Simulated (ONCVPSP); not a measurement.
**PBE ONCV dataset for francium, fully relativistic all-electron reference.**

* Element: Fr (Z = 87)
* Generator: ONCVPSP 4.0.1
* Type: optimised norm-conserving Vanderbilt (ONCV)
* Functional: PBE
* Relativity: fully relativistic
* Frozen core: [Xe] 4f14 5d10
* Valence charge: 9
* Reference configuration: 6s2 6p6 7p1
* Partial waves: 6s: rc 2.60 bohr, ncon 4, nbas 8, qcut 3.8 1/bohr, 2 projectors, debl 1 Ha; 6p+7p: rc 4.00 bohr, ncon 4, nbas 8, qcut 2.7 1/bohr, 2 projectors; d scattering state at 0.04 Ha: rc 2.60 bohr, ncon 5, nbas 9, qcut 3.6 1/bohr, local
* Local potential: the d channel
* Core correction: Teter function, fcfact 2, rcfact 1.35

Open shells are filled in proportion to 2j + 1.

In the s channel the program set the typed energies aside and used -1.091, 0.250 Ha. In the d channel the program set the typed energies aside and used 0.050 Ha (j = l + 1/2; the other j can differ).

Q: Estimate the cutoffs (Ha) at which the residual kinetic energy of the hardest occupied pseudo-wave falls to 1 and 0.1 mHa per electron.

A: 5.9 Ha and 7.9 Ha.

Q: What does a ghost test show?

A: No bound ghost flagged; no localised positive-energy state flagged.

Q: Which valence shell sets the plane-wave cutoff?

A: 6s: 6 Ha for 1 mHa per electron, against 3 Ha for 6p.

Q: Tests: 6s2 6p6 7s1 7p0; 6s2 6p6 7p0; 6s2 6p6 7s0.5 7p0; 6s1 6p6 7s1 7p0. Which has the largest error in its energy relative to the reference configuration, and how large is it?

A: 6s1 6p6 7s1 7p0, with -77 meV (all-electron minus pseudo) on +31.52 eV.

The ONCVPSP run behind this took 8.8 s of wall time on one thread (processor not recorded).
